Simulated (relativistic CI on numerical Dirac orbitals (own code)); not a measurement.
Electric-dipole transitions in Bk⁴⁹⁺

Computed by Dirac-Coulomb-Breit CI, separate exchange-only KLI orbitals for each configuration, model QED (radiative potential, 1s self-energy scaled to tabulated hydrogen-like ionisation energies), unscaled Slater integrals (own radial code, finite nucleus).

Configuration list (outside the closed core [Ar] 3d10): 4s²4p⁶4d¹⁰4f², 4s²4p⁶4d⁹4f³, 4s²4p⁵4d¹⁰4f³, 4s²4p⁶4d¹⁰4f5s, 4s²4p⁶4d¹⁰4f5p, 4s4p⁶4d¹⁰4f³, 4s²4p⁶4d¹⁰5s², 4s²4p⁶4d⁹4f²5s, 4s²4p⁶4d¹⁰4f5d, 4s²4p⁶4d¹⁰5s5p, 4s²4p⁶4d¹⁰4f5f, 4s²4p⁶4d⁹4f²5p, 4s²4p⁶4d¹⁰5p5d, 4s²4p⁶4d¹⁰4f5g, 4s²4p⁶4d¹⁰4f6s, 4s²4p⁵4d¹⁰4f²5s, 4s²4p⁶4d¹⁰4f6p, 4s²4p⁶4d¹⁰4f6d, 4s²4p⁶4d¹⁰4f6f, 4s4p⁶4d¹⁰4f5s², 4s²4p⁶4d¹⁰4f7s, 4s4p⁶4d¹⁰4f²5s, 4s²4p⁶4d¹⁰4f7p, 4s4p⁶4d¹⁰4f5p², 4s²4p⁶4d¹⁰5p², 4s²4p⁶4d⁹5s5p², 4s²4p⁶4d¹⁰5s5d, 4s²4p⁶4d⁹5s²5d, 4p⁶4d¹⁰4f⁴, 4p⁶4d⁹4f⁵, 4p⁵4d¹⁰4f⁵, 4p⁶4d⁹4f⁴5s, 4s²4p⁶4d¹⁰5d², 4s²4p⁶4d⁹5s5d², 4p⁶4d¹⁰4f²5s², 4p⁶4d⁹4f³5s², 4p⁵4d¹⁰4f³5s², 4p⁶4d¹⁰4f5s²5p. Double excitations out of closed p, d and f shells are left out; levels of such configurations are missing from the list, as are those of other unlisted configurations, and high levels can miss mixing partners. These lack a partner that the ground configuration has and come out too high: 4s²4p⁶4d⁹4f²5p, 4s²4p⁵4d¹⁰4f²5s.

| λ vac (nm) | Lower | Upper | A (s⁻¹) | E lower (Ry) | E upper (Ry) |
| --- | --- | --- | --- | --- | --- |
| 2.7121 | 4s²4p⁶4d¹⁰4f² ³F2 [2] | 4s²4p⁶4d⁹4f³ ³D°1 [366] | 7.41e+12 | 0.3704 | 33.9702 |
| 2.7385 | 4s²4p⁶4d¹⁰4f² ³F3 [6] | 4s²4p⁶4d⁹4f³ ³D°2 [384] | 7.15e+12 | 1.6632 | 34.9390 |
| 2.7442 | 4s²4p⁶4d¹⁰4f² ³H4 [1] | 4s²4p⁶4d⁹4f³ ³F°3 [343] | 2.50e+12 | 0.0000 | 33.2076 |
| 2.7527 | 4s²4p⁶4d¹⁰4f² ¹G4 [5] | 4s²4p⁶4d⁹4f³ ³D°3 [381] | 9.66e+12 | 1.6364 | 34.7412 |
| 2.7542 | 4s²4p⁶4d¹⁰4f² ³H4 [1] | 4s²4p⁶4d⁹4f³ ³G°3 [340] | 7.90e+12 | 0.0000 | 33.0863 |
| 2.7586 | 4s²4p⁶4d¹⁰4f² ¹I6 [7] | 4s²4p⁶4d⁹4f³ ¹H°5 [386] | 4.47e+12 | 2.0927 | 35.1258 |
| 2.7630 | 4s²4p⁶4d¹⁰4f² ³H5 [4] | 4s²4p⁶4d⁹4f³ ³G°4 [376] | 9.28e+12 | 1.4450 | 34.4261 |
| 2.7680 | 4s²4p⁶4d¹⁰4f² ³F4 [11] | 4s²4p⁶4d⁹4f³ ³D°3 [397] | 8.50e+12 | 3.1759 | 36.0975 |
| 2.7709 | 4s²4p⁶4d¹⁰4f² ¹I6 [7] | 4s²4p⁶4d⁹4f³ ³G°5 [385] | 2.27e+12 | 2.0927 | 34.9792 |
| 2.7718 | 4s²4p⁶4d¹⁰4f² ³H6 [10] | 4s²4p⁶4d⁹4f³ ³G°5 [396] | 1.17e+13 | 3.1704 | 36.0470 |
| 2.7782 | 4s²4p⁶4d¹⁰4f² ¹I6 [7] | 4s²4p⁶4d⁹4f³ ³G°5 [383] | 4.89e+12 | 2.0927 | 34.8938 |
| 2.7882 | 4s²4p⁶4d¹⁰4f² ¹I6 [7] | 4s²4p⁶4d⁹4f³ ³H°6 [382] | 1.12e+13 | 2.0927 | 34.7752 |
| 2.7961 | 4s²4p⁶4d¹⁰4f² ³H5 [4] | 4s²4p⁶4d⁹4f³ ³H°5 [369] | 8.57e+12 | 1.4450 | 34.0359 |
| 2.8034 | 4s²4p⁶4d¹⁰4f² ³H6 [10] | 4s²4p⁶4d⁹4f³ ¹I°6 [394] | 1.10e+13 | 3.1704 | 35.6759 |
| 2.8155 | 4s²4p⁶4d¹⁰4f² ³H4 [1] | 4s²4p⁶4d⁹4f³ ³H°4 [314] | 9.39e+12 | 0.0000 | 32.3663 |
| 2.8276 | 4s²4p⁶4d¹⁰4f² ³F4 [11] | 4s²4p⁶4d⁹4f³ ³F°4 [392] | 8.75e+12 | 3.1759 | 35.4029 |
| 2.8280 | 4s²4p⁶4d¹⁰4f² ¹G4 [5] | 4s²4p⁶4d⁹4f³ ³F°4 [362] | 5.48e+12 | 1.6364 | 33.8589 |
| 2.8360 | 4s²4p⁶4d¹⁰4f² ³P2 [12] | 4s²4p⁶4d⁹4f³ ¹D°2 [395] | 8.01e+12 | 3.7421 | 35.8747 |
| 2.8546 | 4s²4p⁶4d¹⁰4f² ³P2 [12] | 4s²4p⁶4d⁹4f³ ³D°3 [393] | 4.47e+12 | 3.7421 | 35.6652 |
| 2.8653 | 4s²4p⁶4d¹⁰4f² ³F4 [11] | 4s²4p⁶4d⁹4f³ ³G°5 [385] | 3.45e+12 | 3.1759 | 34.9792 |
| 2.8730 | 4s²4p⁶4d¹⁰4f² ³F4 [11] | 4s²4p⁶4d⁹4f³ ³G°5 [383] | 3.06e+12 | 3.1759 | 34.8938 |
| 2.8953 | 4s²4p⁶4d¹⁰4f² ³H6 [10] | 4s²4p⁶4d⁹4f³ ³I°7 [380] | 5.52e+12 | 3.1704 | 34.6441 |
| 2.9149 | 4s²4p⁶4d¹⁰4f² ³F3 [6] | 4s²4p⁶4d⁹4f³ ³G°4 [332] | 2.68e+12 | 1.6632 | 32.9255 |
| 2.9184 | 4s²4p⁶4d¹⁰4f² ³F2 [2] | 4s²4p⁶4d⁹4f³ ³F°2 [283] | 2.89e+12 | 0.3704 | 31.5948 |
| 2.9233 | 4s²4p⁶4d¹⁰4f² ³F2 [2] | 4s²4p⁶4d⁹4f³ ³G°3 [281] | 3.21e+12 | 0.3704 | 31.5432 |
| 2.9354 | 4s²4p⁶4d¹⁰4f² ¹G4 [5] | 4s²4p⁶4d⁹4f³ ³G°5 [326] | 2.45e+12 | 1.6364 | 32.6801 |
| 2.9492 | 4s²4p⁶4d¹⁰4f² ³H5 [4] | 4s²4p⁶4d⁹4f³ ³I°6 [313] | 3.01e+12 | 1.4450 | 32.3441 |
| 2.9621 | 4s²4p⁶4d¹⁰4f² ¹I6 [7] | 4s²4p⁶4d⁹4f³ ¹K°7 [330] | 2.14e+12 | 2.0927 | 32.8570 |
| 3.0540 | 4s²4p⁶4d¹⁰4f² ³H4 [1] | 4s²4p⁶4d⁹4f³ ³I°5 [235] | 3.99e+12 | 0.0000 | 29.8388 |
| 3.3484 | 4s²4p⁶4d¹⁰4f² ³H4 [1] | 4s²4p⁶4d⁹4f³ ³I°5 [137] | 1.17e+12 | 0.0000 | 27.2146 |

Terms are leading LS components. Brackets give the number of a level in order of energy, since labels repeat. The list gives strong lines, with weight on those to low levels, without lines whose two gauges differ by over a factor of 2.5, among the lowest 400 of 7984 levels, so that lines to higher ones, which can be the strongest, are missing. Levels whose partners in the same complex of configurations lie outside the list can be far off, and so can their lines. Rates are taken at the computed energies, electric ones in the length gauge.

At this charge energies of transitions that change n are usually good to better than 1 %, and those within a shell (Δn = 0) to a few per cent.

LS names give the leading component of a level, which can be under half, so a name can repeat, a term be missing and a line seem to break the LS rules.

Cost: the run behind this took 17 s (wall time) on one thread of Arm Neoverse N1. The host was shared with other jobs.
